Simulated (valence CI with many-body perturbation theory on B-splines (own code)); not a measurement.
Fl98+: E2, M1 decay

Calculated by valence CI with perturbative core correlation (CI+MBPT): six valence electrons over a frozen Dirac-Fock core [Ne], a basis of 9 s, 9 p, 8 d, 6 f, 3 g, 1 h functions for each j, with the one-electron correlation potential Σ1 (screened to all orders), the two-electron term Σ2, the three-electron term Σ3, Breit, model QED; selected single and double excitations, second order for the rest, scaled by the run's own slope (own B-spline code, finite nucleus).

The last digits are not significant, and no measured levels were compared; by estimate large intervals hold to a few tenths of a per cent, small ones and those within an open d or f shell to about a per cent. Among the levels kept, up to 1800 cm⁻¹ of a level comes from second order outside the variational space, and about a tenth of that is noise between levels of different J, which matters for small intervals. The start configuration was taken from a lighter ion of the sequence.

Lines 1 to 21 of 21 in falling wavelength, among levels below 309.11 Ry, chosen from the decays that carry over 1 % of a level's rate. Wavelengths and rates use the calculated energies. Electric multipoles are in the length gauge with retardation, E1 and E2 with the static RPA response of the core. M1 uses the relativistic operator with retardation. Weak lines are less certain than strong ones. Lines between different terms over intervals too small for the method are left out, as are lines whose strength nearly cancels.

Levels are named by their leading jj configuration (3d3/2^4 stands for four electrons in 3d with j = 3/2), which in mixed levels can hold well under half, so a name can repeat and another be missing. Letters in brackets count levels of one name in rising energy.

| λ vac (Å) | Upper | Lower | Type | A (s⁻¹) | Branch % |
| --- | --- | --- | --- | --- | --- |
| 10990 | (3s^2 3p1/2^2 3p3/2 3d3/2) J=0 | (3s^2 3p1/2^2 3p3/2 3d3/2) J=1 | M1 | 2.28e+01 | 96.8 |
| 706.6 | (3s^2 3p1/2^2 3p3/2 3d3/2) J=0 | (3s^2 3p1/2^2 3p3/2 3d3/2) J=2 | E2 | 7.46e-01 | 3.2 |
| 352.0 | (3s^2 3p1/2^2 3p3/2^2) J=0 | (3s^2 3p1/2^2 3p3/2^2) J=2 | E2 | 3.40e+01 | 100.0 |
| 21.63 | (3s^2 3p1/2^2 3p3/2 3d5/2) J=4 | (3s^2 3p1/2^2 3p3/2 3d3/2) J=3 | M1 | 1.05e+09 | 99.7 |
| 3.825 | (3s^2 3p1/2 3p3/2^2 3d3/2) J=2 [a] | (3s^2 3p1/2^2 3p3/2 3d3/2) J=1 | M1 | 3.91e+10 | 4.8 |
| 3.823 | (3s^2 3p1/2 3p3/2^2 3d3/2) J=2 [a] | (3s^2 3p1/2^2 3p3/2 3d3/2) J=3 | M1 | 3.36e+10 | 4.2 |
| 3.822 | (3s^2 3p1/2 3p3/2^3) J=1 | (3s^2 3p1/2^2 3p3/2^2) J=0 | M1 | 8.71e+10 | 22.2 |
| 3.821 | (3s^2 3p1/2 3p3/2^2 3d3/2) J=0 | (3s^2 3p1/2^2 3p3/2 3d3/2) J=1 | M1 | 2.62e+11 | 80.3 |
| 3.810 | (3s^2 3p1/2 3p3/2^2 3d3/2) J=3 [a] | (3s^2 3p1/2^2 3p3/2 3d3/2) J=3 | M1 | 1.55e+11 | 5.8 |
| 3.807 | (3s^2 3p1/2 3p3/2^3) J=2 | (3s^2 3p1/2^2 3p3/2^2) J=0 | E2 | 1.36e+10 | 3.5 |
| 3.805 | (3s^2 3p1/2 3p3/2^2 3d3/2) J=2 [a] | (3s^2 3p1/2^2 3p3/2 3d3/2) J=2 | M1 | 1.37e+11 | 17.0 |
| 3.805 | (3s^2 3p1/2 3p3/2^2 3d3/2) J=2 [a] | (3s^2 3p1/2^2 3p3/2 3d3/2) J=2 | E2 | 8.11e+09 | 1.0 |
| 3.802 | (3s^2 3p1/2 3p3/2^2 3d3/2) J=0 | (3s^2 3p1/2^2 3p3/2 3d3/2) J=2 | E2 | 1.37e+10 | 4.2 |
| 3.800 | (3s^2 3p1/2 3p3/2^2 3d3/2) J=4 | (3s^2 3p1/2^2 3p3/2 3d3/2) J=3 | M1 | 4.38e+10 | 44.9 |
| 3.800 | (3s^2 3p1/2 3p3/2^2 3d3/2) J=4 | (3s^2 3p1/2^2 3p3/2 3d3/2) J=3 | E2 | 3.46e+10 | 35.5 |
| 3.783 | (3s^2 3p1/2 3p3/2^2 3d3/2) J=4 | (3s^2 3p1/2^2 3p3/2 3d3/2) J=2 | E2 | 1.50e+10 | 15.4 |
| 3.781 | (3s^2 3p1/2 3p3/2^3) J=1 | (3s^2 3p1/2^2 3p3/2^2) J=2 | M1 | 2.24e+11 | 57.0 |
| 3.781 | (3s^2 3p1/2 3p3/2^3) J=1 | (3s^2 3p1/2^2 3p3/2^2) J=2 | E2 | 3.49e+10 | 8.9 |
| 3.766 | (3s^2 3p1/2 3p3/2^2 3d3/2) J=2 [b] | (3s^2 3p1/2^2 3p3/2 3d3/2) J=3 | M1 | 1.32e+11 | 1.3 |
| 3.766 | (3s^2 3p1/2 3p3/2^3) J=2 | (3s^2 3p1/2^2 3p3/2^2) J=2 | M1 | 1.34e+11 | 34.5 |
| 3.766 | (3s^2 3p1/2 3p3/2^3) J=2 | (3s^2 3p1/2^2 3p3/2^2) J=2 | E2 | 4.91e+10 | 12.6 |

The calculation behind this took 6.6 min (wall time) on one thread of Intel Xeon at 2.3 GHz. The host was shared with other jobs, which can slow a run.
